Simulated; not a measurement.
The structure below was handed to an optimiser as a first guess. [TeCl2]+ (intended: bonds Te1–Cl2, Te1–Cl3), all coordinates scaled by 0.88.

```xyz
3

Te     0.0000     0.0000     0.9155
Cl     0.9801     1.1609    -0.4578
Cl    -0.9801    -1.1609    -0.4577
```
Charge +1, spin multiplicity 2.

The numbers are results of r2SCAN0/def2-TZVP with def2 ECPs, unrestricted as run, not measurements.

After 6 energy evaluations the energy has fallen by 1.06 eV and the intended bonds are there. The end point (C2v): minimum.

Final geometry:
```xyz
3

Te     0.0000     0.0000     0.9501
Cl     1.1111     1.3161    -0.4751
Cl    -1.1111    -1.3161    -0.4750
```

At the end point <S²> = 0.76. Spin–orbit coupling is left out, which matters for heavy atoms. Bonds are judged by distance (1.2 times the sum of covalent radii, 1.32 for bridging hydrogen, 1.5 where pieces are held stiffly; atoms across a flat four-ring of two O, N, S or halogen bridges, and doubly bridged s-block atoms, are not joined).
